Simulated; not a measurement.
One change: `C=C[CH2][Al]([F])[Cl]` becomes `O[CH2][Al]([F])[Cl]`.

PBE0-D4/def2-TZVP geometries, multiplicity 1. Each molecule was computed in one conformer, which needn't be the lowest.

| property | `C=C[CH2][Al]([F])[Cl]` |
| --- | --- |
| size of the dipole moment (PBE/def2-TZVPP) / D | 2.65 |
| LUMO energy (ωB97M-V/def2-TZVPP) / eV | 0.79 |
| size of the dipole moment (B3LYP/def2-TZVPP) / D | 2.70 |
| size of the dipole moment (ωB97M-V/def2-TZVPP) / D | 2.69 |
| HOMO energy (PBE0/def2-TZVPP) / eV | -7.38 |
| zero-point energy (PBE0-D4/def2-TZVP) / kJ/mol | 194.7 |

What does the change do to each property? (An estimate is asked.)

The calculation gave: 
| property | `O[CH2][Al]([F])[Cl]` | shift |
| --- | --- | --- |
| size of the dipole moment (PBE/def2-TZVPP) / D | 1.15 | -1.50 |
| LUMO energy (ωB97M-V/def2-TZVPP) / eV | 0.81 | 0.02 |
| size of the dipole moment (B3LYP/def2-TZVPP) / D | 1.14 | -1.56 |
| size of the dipole moment (ωB97M-V/def2-TZVPP) / D | 1.12 | -1.57 |
| HOMO energy (PBE0/def2-TZVPP) / eV | -7.70 | -0.32 |
| zero-point energy (PBE0-D4/def2-TZVP) / kJ/mol | 119.5 | -75.2 |

With PBE0 the HOMO falls by 0.32 eV and the LUMO rises by 0.33 eV, so the gap widens by about 0.65 eV. PBE moves the HOMO by 0.10 eV and ωB97M-V by -0.53 eV. The zero-point energy changes by -75.2 kJ/mol with -9 modes. Dipoles are sizes alone; their direction can turn.

B3LYP here is the variant with VWN-RPA as its local correlation; programs differ in this.

Positive LUMOs are unbound, so they and the gaps depend on the basis.

Wall-clock times of runs on species here (8 to 11 atoms): PBE0-D4/def2-TZVPP single point (2 runs), 4.5 to 4.7 s each; B97M-V/def2-TZVPP single point (2 runs), 12 to 14 s each; wB97M-V/def2-TZVPP single point (2 runs), 17 to 19 s each; PBE0-D4/def2-TZVP relaxation (2 runs), 44 to 80 s each; PBE0-D4/def2-TZVP vibrational analysis (2 runs), 2.9 to 3.7 min each. They ran on 2 to 4 threads of Arm Neoverse V1 (where recorded). Some hosts were shared, and the program was a development build.
